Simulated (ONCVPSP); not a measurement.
## holmium (Ho): ONCV pseudisation with PBE, scalar-relativistic reference atom.

ONCVPSP 4.0.1 input, shortened (lines: element, Z, core and valence counts, functional; n l f; lmax; l rc ep ncon nbas qcut; lloc lpopt rc5 dvloc0; l nproj debl; icmod fcfact rcfact), PBE, scalar-relativistic:

```
  Ho 67.00   10    3        4      upf
    1    0    2.00
    2    0    2.00
    2    1    6.00
    3    0    2.00
    3    1    6.00
    3    2   10.00
    4    0    2.00
    4    1    6.00
    4    2   10.00
    5    0    2.00
    4    3   11.00
    5    1    6.00
    6    0    2.00
    3
    0    2.90    0.00    4    9    2.30
    1    2.45    0.00    4    8    5.20
    2    2.85    0.25    3    8    3.70
    3    1.10    0.00    4    8   13.80
    4    5    1.00    0.00
    0    2    1.10
    1    2    3.30
    2    2    2.50
    3    2    2.00
    0    0.00    0.00
```

All-electron outer shells of the reference configuration (PBE, scalar-relativistic, ld1.x):

```tsv
shell	level (eV)	outermost node (bohr)	outermost maximum (bohr)
5p	-25.87	0.66	1.29
6s	-3.79	1.55	3.43
4f	-3.14	–	0.53
```

Q: Is a potential produced?

A: No. ONCVPSP 4.0.1 stopped with "ERROR pspot: first pseudo wave function has node, program will stop": the optimised pseudo-wave of the first projector has a node, so the radial equation cannot be inverted for a potential. It happened in the s channel.

Time and hardware: the ONCVPSP run behind this lasted 0.45 s of wall time on one thread (processor not recorded).
